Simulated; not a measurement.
Relaxation of ReO3(vinyl) (C₂H₃O₃Re) with RKS r2SCAN-D4/def2-SVP.

```sh
$ dft run in.yaml --threads 4 --pin off --events-out ev --progress --plain --max-ram 8704MiB
```

```yaml
crystal:
  periodic: [false, false, false]
  atoms:
    - {symbol: Re, position_ang: [0.626980, 1.172680, 0.819440]}
    - {symbol: O, position_ang: [0.427590, 0.860850, 2.432360]}
    - {symbol: O, position_ang: [2.072350, 0.811480, 0.098060]}
    - {symbol: O, position_ang: [-0.404760, 2.221880, 0.062170]}
    - {symbol: C, position_ang: [-0.399620, -0.617620, 0.134200]}
    - {symbol: C, position_ang: [-0.463350, -0.974180, -1.127210]}
    - {symbol: H, position_ang: [-0.861540, -1.196880, 0.928790]}
    - {symbol: H, position_ang: [-0.008580, -0.406570, -1.924710]}
    - {symbol: H, position_ang: [-0.989070, -1.871640, -1.423110]}
basis:
  gaussian: {orbitals: def2-SVP}
hamiltonian: {xc: r2scan, dispersion: d4}
scf: {lower_state_search: "off"}
output: {orbitals: {seedname: orbitals}}
relax: {f_tol: 0.02, max_steps: 100}
```

It took 11 s on 4 threads of Intel Xeon 6975P-C on a shared host.

Positions (Å) and forces (eV/Å) at steps 1, 2, 3, 4, 5, 6, 7, 8, 9, 10, 11, 12, 13 of 13:

```xyz
9
step=1 energy=-10386.1558 eV
Re    0.627    1.173    0.819   -2.267   -4.080   -1.624
O     0.428    0.861    2.432   -0.201   -0.215    4.690
O     2.072    0.811    0.098    4.353   -0.264   -1.728
O    -0.405    2.222    0.062   -2.439    3.655   -1.807
C    -0.400   -0.618    0.134    0.628    1.197    1.370
C    -0.463   -0.974   -1.127    0.083   -0.006   -0.699
H    -0.862   -1.197    0.929   -0.122   -0.105    0.335
H    -0.009   -0.407   -1.925    0.267    0.305   -0.442
H    -0.989   -1.872   -1.423   -0.302   -0.487   -0.095
9
step=2 energy=-10387.0332 eV
Re    0.536    1.012    0.756    0.786    1.373    0.512
O     0.460    0.920    2.489    0.123    0.204   -1.371
O     2.144    0.881    0.108   -1.207    0.283    0.550
O    -0.382    2.324    0.076    0.844   -0.888    0.619
C    -0.411   -0.643    0.141   -0.121   -0.075    0.645
C    -0.468   -0.985   -1.138   -0.180   -0.458   -0.692
H    -0.877   -1.217    0.943   -0.229   -0.349    0.040
H    -0.002   -0.404   -1.934    0.105    0.109   -0.137
H    -0.999   -1.888   -1.439   -0.120   -0.199   -0.166
9
step=3 energy=-10387.1533 eV
Re    0.538    1.027    0.761    0.369    0.629    0.187
O     0.509    0.963    2.478    0.007    0.006   -0.577
O     2.144    0.990    0.139   -0.624   -0.043    0.208
O    -0.323    2.395    0.160    0.282   -0.607    0.225
C    -0.435   -0.677    0.130    0.151    0.314    0.159
C    -0.482   -1.037   -1.160   -0.093   -0.168   -0.069
H    -0.932   -1.257    0.916   -0.109   -0.112   -0.056
H     0.020   -0.475   -1.955    0.005    0.032   -0.019
H    -1.039   -1.928   -1.470    0.012   -0.051   -0.058
9
step=4 energy=-10387.1675 eV
Re    0.547    1.035    0.776   -0.151   -0.155   -0.253
O     0.549    0.974    2.482    0.001   -0.010    0.117
O     2.125    0.981    0.118    0.019    0.015   -0.002
O    -0.332    2.378    0.182    0.016    0.035    0.038
C    -0.451   -0.663    0.130    0.058    0.173    0.039
C    -0.475   -1.040   -1.160   -0.005   -0.061    0.093
H    -0.987   -1.242    0.899    0.047   -0.039   -0.063
H     0.025   -0.472   -1.954    0.039   -0.037    0.028
H    -1.000   -1.953   -1.473   -0.023    0.079    0.003
9
step=5 energy=-10387.1721 eV
Re    0.539    1.039    0.770   -0.037   -0.211   -0.089
O     0.569    0.955    2.475    0.011    0.004    0.136
O     2.105    0.998    0.087    0.096    0.025   -0.047
O    -0.353    2.387    0.212   -0.074    0.109   -0.020
C    -0.453   -0.657    0.132    0.052    0.027    0.002
C    -0.461   -1.047   -1.154   -0.025   -0.035   -0.014
H    -1.002   -1.232    0.893   -0.049    0.054   -0.055
H     0.097   -0.517   -1.939   -0.071   -0.030    0.059
H    -1.040   -1.926   -1.476    0.098    0.057    0.028
9
step=6 energy=-10387.1910 eV
Re    0.536    1.040    0.766    0.002    0.034   -0.046
O     0.675    0.881    2.463    0.012   -0.005    0.009
O     2.057    1.054   -0.020   -0.088   -0.004    0.003
O    -0.411    2.402    0.338    0.038   -0.045    0.039
C    -0.494   -0.621    0.119   -0.007    0.015    0.012
C    -0.419   -1.080   -1.142    0.020   -0.006   -0.060
H    -1.156   -1.114    0.846    0.003    0.027   -0.008
H     0.223   -0.618   -1.902    0.013   -0.029    0.034
H    -1.010   -1.945   -1.468    0.006    0.012    0.018
9
step=7 energy=-10387.1957 eV
Re    0.527    1.049    0.766    0.102    0.308    0.101
O     0.789    0.809    2.447   -0.055    0.050   -0.475
O     1.988    1.106   -0.139   -0.457   -0.014    0.247
O    -0.470    2.424    0.476    0.330   -0.443    0.105
C    -0.536   -0.584    0.105   -0.195   -0.224   -0.130
C    -0.375   -1.112   -1.129    0.235    0.240    0.098
H    -1.306   -1.002    0.795    0.331    0.203   -0.309
H     0.375   -0.736   -1.855   -0.286   -0.125    0.351
H    -0.993   -1.955   -1.466   -0.004    0.005    0.013
9
step=8 energy=-10387.2272 eV
Re    0.517    1.057    0.757   -0.022   -0.016   -0.015
O     0.872    0.720    2.396    0.028   -0.005    0.032
O     1.920    1.174   -0.217   -0.035   -0.014   -0.010
O    -0.498    2.427    0.606   -0.003    0.021    0.009
C    -0.574   -0.540    0.070    0.063    0.060   -0.004
C    -0.340   -1.146   -1.107   -0.024   -0.031   -0.014
H    -1.400   -0.874    0.716   -0.026   -0.010   -0.018
H     0.473   -0.841   -1.775    0.008   -0.007    0.019
H    -0.970   -1.978   -1.446    0.011    0.000   -0.001
9
step=9 energy=-10387.2327 eV
Re    0.508    1.064    0.759    0.042   -0.015   -0.062
O     0.928    0.677    2.373   -0.012    0.017    0.002
O     1.871    1.201   -0.266   -0.012    0.005    0.008
O    -0.512    2.437    0.677    0.000   -0.005    0.037
C    -0.592   -0.515    0.052   -0.042   -0.009    0.024
C    -0.322   -1.164   -1.094    0.042    0.022   -0.013
H    -1.457   -0.812    0.664   -0.011    0.002   -0.007
H     0.529   -0.897   -1.730   -0.003   -0.012    0.005
H    -0.954   -1.992   -1.437   -0.004   -0.004    0.006
9
step=10 energy=-10387.2314 eV rejected
Re    0.502    1.071    0.750   -0.003    0.136    0.191
O     0.997    0.610    2.329   -0.092    0.095   -0.280
O     1.819    1.257   -0.328   -0.086   -0.018    0.076
O    -0.526    2.446    0.783    0.168   -0.221    0.008
C    -0.627   -0.478    0.025   -0.069   -0.172   -0.101
C    -0.298   -1.189   -1.073    0.100    0.172    0.107
H    -1.543   -0.727    0.595    0.160    0.040   -0.109
H     0.606   -0.973   -1.664   -0.178   -0.038    0.113
H    -0.929   -2.018   -1.417    0.001    0.006   -0.004
9
step=11 energy=-10387.2328 eV
Re    0.506    1.057    0.747   -0.026    0.168    0.191
O     0.961    0.655    2.349    0.003   -0.010   -0.052
O     1.848    1.219   -0.301    0.023   -0.027   -0.040
O    -0.515    2.431    0.722    0.021   -0.043   -0.014
C    -0.613   -0.508    0.052   -0.016    0.046   -0.071
C    -0.309   -1.165   -1.081   -0.030   -0.119   -0.001
H    -1.508   -0.777    0.633    0.029   -0.031    0.000
H     0.566   -0.916   -1.690    0.001    0.002    0.013
H    -0.935   -1.996   -1.431   -0.007    0.016   -0.027
9
step=12 energy=-10387.2316 eV rejected
Re    0.500    1.067    0.748    0.000    0.090    0.131
O     0.986    0.629    2.332   -0.018    0.016   -0.107
O     1.821    1.241   -0.326   -0.019   -0.007    0.022
O    -0.521    2.443    0.769    0.050   -0.083   -0.020
C    -0.628   -0.486    0.032    0.117   -0.131   -0.026
C    -0.291   -1.189   -1.067   -0.187    0.145   -0.030
H    -1.528   -0.750    0.610   -0.004    0.035   -0.067
H     0.600   -0.960   -1.663   -0.014   -0.015    0.046
H    -0.939   -1.995   -1.434    0.075   -0.050    0.052
9
step=13 energy=-10387.2351 eV
Re    0.504    1.067    0.753   -0.004   -0.004   -0.001
O     0.970    0.642    2.344    0.003    0.000    0.003
O     1.838    1.232   -0.306    0.001    0.003   -0.001
O    -0.519    2.439    0.744    0.000    0.005    0.003
C    -0.615   -0.495    0.038    0.001   -0.002   -0.006
C    -0.306   -1.177   -1.079   -0.002   -0.006   -0.005
H    -1.510   -0.763    0.619    0.000    0.004    0.001
H     0.575   -0.941   -1.685    0.001    0.000    0.004
H    -0.938   -2.004   -1.427    0.001    0.001    0.002
```

In the def2 sets Re takes a core potential; there is no spin–orbit coupling.
